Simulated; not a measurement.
A set of 12 reactions (group exchange), with CCSD(T)/CBS values in kJ/mol:

| reaction | ΔE |
| --- | --- |
| `N#[C][Sn]([F])([F])[Cl]` + CH₄ → `[CH3][Sn]([F])([F])[C]#N` + HCl | 65.4 |
| `CC#CCCCCC` + `CC` → `CCC#CCCCCC` + CH₄ | -9.6 |
| `N[Si](O)(O)I` + `C=C(F)S` → `N[Si](O)(O)F` + `C=C(S)I` | -108.5 |
| `C=[C](C)[GeH3]` + `[F][GeH3]` → `C=[C](C)[GeH2][F]` + GeH₄ | -9.4 |
| `C[CH]([SiH3])[InH2]` + `C#CCO` → `C#CC[SiH3]` + `C[CH](O)[InH2]` | 7.3 |
| `CCCCSCC` + `BC[SiH3]` → `CCBC[SiH3]` + `CCCCS` | -45.0 |
| `CO[Si](O)(F)Cl` + `C=CBCl` → `C/C=C\BCl` + `O[Si](O)(F)Cl` | -65.8 |
| `[CH3][In]([CH3])[SeH]` + `F[SiH3]` → `F[SiH2][SeH]` + `[CH3][InH][CH3]` | 68.1 |
| `C[Si](C)(C)[N]([SiH3])[GeH3]` + `C[Si](C)(F)F` → `C[Si](C)(C)C[Si](C)(F)F` + `[SiH3][NH][GeH3]` | 66.0 |
| `FC(F)(F)C(F)(F)C(F)(F)F` + `CF` → `FCC(F)(F)C(F)(F)F` + `FC(F)F` | -33.7 |
| `[NH2][Zn][CH2][TeH]` + `FC(F)F` → `FC(F)(F)[TeH]` + `[CH3][Zn][NH2]` | 35.3 |
| `CCCCSCC` + `CCC` → `CCCCSCCCC` + CH₄ | -10.8 |

Program: an electronic-structure code. Geometries: PBE0-D4/def2-TZVP. ΔE: electronic, gas phase. CBS: MP2 limit from def2 TZ/QZ plus the TZ coupled-cluster correction, frozen cores. This one scheme is used for every species. DFT in def2-TZVPP. B3LYP here is the variant with VWN-RPA as its local correlation; programs differ in this. def2 core potentials past Kr. For Ge, I, In, Se, Sn, Te outer-core shells are correlated without core-valence functions, which leaves a few kJ/mol of doubt a bond. Scalar relativity is left out up to krypton. Each species was taken in one conformer, which may not be the lowest.

**Question.** Give the mean, mean absolute and largest difference (level minus CCSD(T)/CBS, kJ/mol) for: PBE0-D4, B3LYP-D4, ωB97X-V, ωB97M-V, PBE, r2SCAN, B3LYP, HF/def2-TZVPP, MP2/def2-TZVPP, CCSD/def2-TZVPP, HF/def2-QZVPP, MP2/def2-QZVPP, SCS-MP2/def2-QZVPP, HF/CBS(def2). (Estimate.)

**Answer.** The program gave:
| level | mean | mean absolute | largest |
| --- | --- | --- | --- |
| PBE0-D4 | 0.0 | 5.4 | 24.9 |
| B3LYP-D4 | 0.4 | 4.5 | 14.4 |
| ωB97X-V | 0.4 | 5.4 | 20.8 |
| ωB97M-V | -0.5 | 5.0 | 18.0 |
| PBE | -1.6 | 8.2 | 28.5 |
| r2SCAN | -0.6 | 6.7 | 19.7 |
| B3LYP | -0.9 | 6.8 | 15.0 |
| HF/def2-TZVPP | 3.8 | 8.2 | 14.7 |
| MP2/def2-TZVPP | -0.2 | 2.9 | -7.5 |
| CCSD/def2-TZVPP | -0.2 | 2.0 | -4.1 |
| HF/def2-QZVPP | 3.9 | 8.1 | 16.7 |
| MP2/def2-QZVPP | -0.1 | 3.0 | -8.5 |
| SCS-MP2/def2-QZVPP | 0.7 | 2.4 | -7.6 |
| HF/CBS(def2) | 3.9 | 8.0 | 16.9 |

The largest T1 diagnostic in the set is 0.014, for `N#[C][Sn]([F])([F])[Cl]` (customary mark 0.02).

CCSD(T)/CBS is a level of theory with its own doubt, and the functionals carry their triple-zeta basis error, so these figures describe this set and don't rank the functionals.

Wall-clock times of runs on species here (2 to 27 atoms): PBE0-D4/def2-TZVPP single point (44 runs), 0.2 to 15 s each on 2 to 6 threads, plus one NVIDIA H100 GPU for 8 of the runs; B97M-V/def2-TZVPP single point (41 runs), 0.7 to 28 s each on 2 to 6 threads, plus one NVIDIA H100 GPU for 8 of the runs; MP2/def2-QZVPP single point (33 runs), 3.2 to 47 s each on 2 to 6 threads, plus one NVIDIA H100 GPU for 9 of the runs; PBE0-D4/def2-TZVP vibrational analysis (35 runs), 1.5 s to 5.3 min each on 2 to 4 threads, plus one NVIDIA H100 GPU for 3 of the runs. They ran on various AMD EPYC, Arm Neoverse and Intel Xeon processors (where recorded). Some hosts and some GPUs were shared with other jobs. The program was a development build.
